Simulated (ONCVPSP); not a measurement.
**Building the ONCV potential for Re (PBEsol, fully relativistic).**

* Element: rhenium (Re)
* Generator: ONCVPSP 4.0.1
* Type: optimised norm-conserving Vanderbilt (ONCV)
* Functional: PBEsol
* Relativity: fully relativistic
* Frozen core: [Kr] 4d10
* Valence charge: 29
* Reference configuration: 4f14 5s2 5p6 5d5 (charge +2)
* Partial waves: 5s: rc 1.55 bohr, ncon 4, nbas 7, qcut 8.2 1/bohr, 2 projectors, debl 1.9 Ha; 5p: rc 1.40 bohr, ncon 3, nbas 7, qcut 5.5 1/bohr, 1 projector; 5d: rc 2.05 bohr, ncon 4, nbas 9, qcut 7.6 1/bohr, 1 projector; 4f: rc 0.85 bohr, ncon 4, nbas 8, qcut 16.5 1/bohr, 2 projectors, debl 1.3 Ha
* Local potential: polynomial inside 0.85 bohr (lpopt 5, dvloc0 0 Ha)
* Core correction: none

Open shells are filled in proportion to 2j + 1.

In the s channel the program set the typed energies aside and used -3.737, 0.250 Ha. In the f channel the program set the typed energies aside and used -2.121, 0.250 Ha (j = l + 1/2; the other j can differ).

Task: Estimate the cutoffs (Ha) at which the residual kinetic energy of the hardest occupied pseudo-wave falls to 1 and 0.1 mHa per electron.

Result: 332 Ha and 404 Ha.

Task: Does the potential have ghost states?

Result: Ghosts flagged at negative energy: s at -219.1 eV, p3/2 at -44.8 eV, p1/2 at -18.6 eV; no localised positive-energy state flagged. A true bound ghost makes a file unfit for plane-wave use.

Task: Which valence shell sets the plane-wave cutoff?

Result: 4f: 332 Ha for 1 mHa per electron, against 25 Ha for 5s.

Its largest configuration-test error is -6.0 meV (4f14 5s2 5p6 5d5 6s2). 2 of 4 tests not solved or not reliable.

Cost: the ONCVPSP run behind this took 8.8 s (wall time) on one thread (processor not recorded).
